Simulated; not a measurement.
All-electron atom: the technetium ion Tc4+ in [Ar] 3d10 4s2 4p5.75 4d3 5d0.25 (fractional occupations, a model configuration).

All-electron calculation, scalar-relativistic Kohn-Sham, PBE, spin-unpolarised, spherical densities, finite nucleus; Fermi nuclear charge, rms radius 4.4112 fm. Program: a radial shooting solver on a logarithmic mesh with Libxc functionals.

Energy parts (eV):
total: -116503.731
kinetic: 120301.663
electron-nucleus: -278845.770
Hartree: 45487.143
exchange-correlation: -3446.767

Orbitals (lengths in bohr, moments of r in powers of bohr; r(90%) holds 90 % of the orbital's charge):
| orbital | occ. | eigenvalue (eV) | r(90%) | <r^2> |
|---|---|---|---|---|
| 1s | 2 | -20918.90 | 0.0614 | 0.001586 |
| 2s | 2 | -3028.209 | 0.231 | 0.02638 |
| 2p | 6 | -2715.599 | 0.212 | 0.02076 |
| 3s | 2 | -569.0008 | 0.613 | 0.1974 |
| 3p | 6 | -466.3577 | 0.628 | 0.2014 |
| 3d | 10 | -300.3033 | 0.635 | 0.1906 |
| 4s | 2 | -121.5834 | 1.51 | 1.222 |
| 4p | 5.75 | -92.8309 | 1.67 | 1.469 |
| 4d | 3 | -51.0677 | 2.16 | 2.353 |
| 5s | 0 | -39.1400 | 3.44 | 6.568 |
| 5p | 0 | -31.7033 | 3.92 | 8.467 |
| 5d | 0.25 | -21.3679 | 5.13 | 14.39 |
| 4f | 0 | -19.4839 | 4.47 | 9.649 |

The highest occupied level is 5d at -21.368 eV. The configuration is held as typed, so some empty levels lie below it. The density falls to 0.001 e/bohr^3 at r = 3.34 bohr. Summed over all electrons, <r^2> = 25.24 bohr^2, which gives a Langevin (diamagnetic) susceptibility term of -20 x 10^-6 cm^3/mol. The electron density at the nucleus is 1.023e+05 e/bohr^3 (large components only).

Run on one thread of a shared host, so times are rough (Arm Neoverse N1): 0.16 s of CPU time, 0.16 s wall, 15 iterations on 2228 mesh points.
